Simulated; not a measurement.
Reactions of CH₅BO₂, SMILES `BC(O)O`.

Computed with an electronic-structure code on PBE0-D4/def2-TZVP structures; ΔE is electronic, products minus reactants. CCSD(T)/CBS is the MP2 limit (def2-TZVPP, def2-QZVPP) plus CCSD(T) − MP2 in def2-TZVPP, frozen cores. This one scheme is used for every species. Functionals use def2-TZVPP. B3LYP here is the variant with VWN-RPA as its local correlation; programs differ in this. For Br outer-core shells are correlated without core-valence functions, which leaves a few kJ/mol of doubt a bond. Scalar relativity is left out up to krypton. One conformer a species, not always the lowest. Close contacts that the SMILES don't draw, and that count in the energies: O···B 1.66 Å in `BC(O)O`; O···B 1.68 Å in `BCO`; Br···B 2.50 Å in `B[SiH](Cl)Br`.

| reaction | B3LYP-D4 (eV) | ωB97M-V (eV) | ωB97X-V (eV) |
| --- | --- | --- | --- |
| `BC(O)O` + `[OH][AlH][OH]` → `B[O][AlH][OH]` + `OCO` | -1.64 | -1.53 | -1.57 |
| `BC(O)O` + `N[SiH3]` → `OC(O)N[SiH3]` + BH₃ | 0.28 | 0.32 | 0.25 |
| `BC(O)O` + `CN[SiH3]` → `BN(C)[SiH3]` + `OCO` | -1.65 | -1.58 | -1.59 |
| `BC(O)O` + `N#CO` → `N#COC(O)O` + BH₃ | 0.17 | 0.23 | 0.15 |
| `BC(O)O` + H₂ → `BCO` + H₂O | -0.69 | -0.72 | -0.70 |
| `BC(O)O` + `N=CF` → `BN=CF` + `OCO` | -1.39 | -1.22 | -1.24 |
| `BC(O)O` + CH₃SH → `BCS` + `OCO` | -0.10 | -0.05 | -0.09 |
| `BC(O)O` + `Cl[SiH2]Br` → `B[SiH](Cl)Br` + `OCO` | 0.09 | 0.17 | 0.15 |

Problem. Give the CCSD(T)/CBS values in the same order. (An estimate is asked.)

Solution. The calculation gave: -1.58, 0.28, -1.66, 0.22, -0.80, -1.25, -0.11, 0.10 eV.

Largest T1 diagnostic: 0.015, for `BN=CF`.

Wall-clock times of runs on species here (2 to 12 atoms): PBE0-D4/def2-TZVPP single point (20 runs), 0.05 to 5.5 s each; wB97X-V/def2-TZVPP single point (20 runs), 0.15 to 14 s each; CCSD(T)/def2-TZVPP single point (20 runs), 0.1 s to 11 min each; PBE0-D4/def2-TZVP vibrational analysis (18 runs), 0.15 s to 3.8 min each. They ran on 2 to 4 threads of various AMD EPYC, Arm Neoverse and Intel Xeon processors (where recorded). Some hosts were shared with other jobs. The program was a development build.
